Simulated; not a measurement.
Level of theory: frozen-core CCSD(T)/cc-pVTZ // B3LYP-D3(BJ)/def2-TZVP.

Input:
```yaml
crystal:
  periodic: [false, false, false]
  atoms:
    - { symbol: C, position_ang: [1.143615, 0.316953, -0.036822] }
    - { symbol: C, position_ang: [-0.350398, 0.12581, -0.240098] }
    - { symbol: N, position_ang: [-0.670088, -1.262849, -0.373458] }
    - { symbol: O, position_ang: [-1.092822, 0.68476, 0.864639] }
    - { symbol: H, position_ang: [1.697675, -0.086895, -0.884134] }
    - { symbol: H, position_ang: [1.39054, 1.375525, 0.065096] }
    - { symbol: H, position_ang: [1.464284, -0.196015, 0.872655] }
    - { symbol: H, position_ang: [-0.668509, 0.628235, -1.161358] }
    - { symbol: H, position_ang: [-1.668151, -1.386858, -0.495492] }
    - { symbol: H, position_ang: [-0.39755, -1.767344, 0.463598] }
    - { symbol: H, position_ang: [-0.868064, 1.618545, 0.953624] }
basis:
  gaussian: { orbitals: cc-pVTZ }
correlation:
  method: ccsd_t
```

Output:

```
Functional definition: HF
1248 factors; integrals over basis functions are off by at most 1.1e-3 eV
mean field evaluation 1: about -5688.5372 eV, gradient 4.2e1 eV
mean field evaluation 2: about -5688.7235 eV, gradient 4.2e1 eV
mean field evaluation 4: about -5692.5716 eV, gradient 3.9e0 eV
mean field evaluation 8: about -5692.6212 eV, gradient 2.6e-1 eV
mean field evaluation 16: about -5688.5364 eV, gradient 4.2e1 eV
mean field -5692.62140868 eV, -209.1999781716 hartree, gradient 9.8e-7 eV, S^2 0.000000; 0 other end points of the search recorded, 0 dependent functions left out
4 core orbitals not correlated
reference -5692.62140868 eV, -209.1999781716 hartree; 13, 13 occupied and 201, 201 virtual orbitals, 1248 factors
second order -22.10777017 eV of doubles, -0.00000000 eV of singles
cycle   1  -22.37926133 eV  change   -2.7e-1 eV  update   8.6e-2
cycle   2  -22.86677617 eV  change   -4.9e-1 eV  update   2.4e-2
cycle   3  -22.95929221 eV  change   -9.3e-2 eV  update   1.1e-2
cycle   4  -22.95233150 eV  change    7.0e-3 eV  update   2.4e-3
cycle   5  -22.95286077 eV  change   -5.3e-4 eV  update   1.1e-3
cycle   6  -22.95334452 eV  change   -4.8e-4 eV  update   3.4e-4
cycle   7  -22.95317411 eV  change    1.7e-4 eV  update   1.4e-4
cycle   8  -22.95312972 eV  change    4.4e-5 eV  update   4.4e-5
cycle   9  -22.95313354 eV  change   -3.8e-6 eV  update   1.5e-5
perturbative correction -0.86186366 eV, -0.0316729055 hartree
Total energy: -5716.43640588 eV, -210.0751631764 hartree
```

Cost: about 4 core-minutes (a rough figure).
